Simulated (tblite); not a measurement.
Computed with GFN2-xTB (tblite): harmonic, unscaled wavenumbers at the GFN2-xTB geometry, gas phase. Against measured fundamentals such values can be off by several per cent, at times by over 20. Modes of hydrogen on silicon can be 10 to 20 % off. One conformer each. Thermal functions are those of the rigid rotor and harmonic oscillator, without mixing of conformers.

**Question.** Order these by their zero-point energy, highest first (kcal/mol).
A. `C=C([Si@H]1[Si@H]([C@@H](C1)C#N)F)C`
B. `S(C1(CC1)C)[SiH](C)C`
C. `N#C[C@@H]1CC[SiH2]/C1=C\[SiH2]F`
D. `F[C@H]([SiH3])[SiH2]CCl`
E. `O=C=C(F)CC[SiH3]`
F. `C=C/C(=C/[C@H]([SiH3])C#N)[SiH2]F`

**Answer.** B (114.2), A (88.8), C (87.1), F (83.6), E (59.3), D (54.2).

| SMILES | atoms | mass (u) | symmetry number | modes under 300 cm⁻¹ | ZPE (kcal/mol) | S translation (cal/(mol K)) | S rotation | S vibration | S | Cp |
| --- | --- | --- | --- | --- | --- | --- | --- | --- | --- | --- |
| C[SiH](C)SC1(C)CC1 | 22 | 146.06 | 1 | 11 | 114.2 | 40.9 | 29.6 | 38.4 | 108.9 | 45.2 |
| C=C(C)[Si@@H]1C[C@@H](C#N)[Si@@H]1F | 20 | 171.03 | 1 | 10 | 88.8 | 41.3 | 30.8 | 44.0 | 116.1 | 48.8 |
| N#C[C@@H]1CC[SiH2]/C1=C\[SiH2]F | 20 | 171.03 | 1 | 8 | 87.1 | 41.3 | 30.8 | 38.4 | 110.5 | 47.1 |
| C=C/C(=C/[C@H]([SiH3])C#N)[SiH2]F | 20 | 171.03 | 1 | 11 | 83.6 | 41.3 | 31.1 | 44.9 | 117.4 | 50.8 |
| O=C=C(F)CC[SiH3] | 14 | 118.03 | 1 | 6 | 59.3 | 40.2 | 29.0 | 26.9 | 96.2 | 33.8 |
| F[C@H]([SiH3])[SiH2]CCl | 14 | 141.98 | 1 | 7 | 54.2 | 40.8 | 29.6 | 31.1 | 101.5 | 37.0 |

Entropies and Cp are for 298.15 K and 1 bar.

Time and hardware: 6 timed runs behind this (GFN2-xTB harmonic vibrations; inputs of 14 to 22 atoms) needed 0.4 to 1.9 s of wall time each (median 1.6 s), on one thread of Arm Neoverse N1 or Arm Neoverse V1. The hosts were shared with other jobs, which can slow a run.
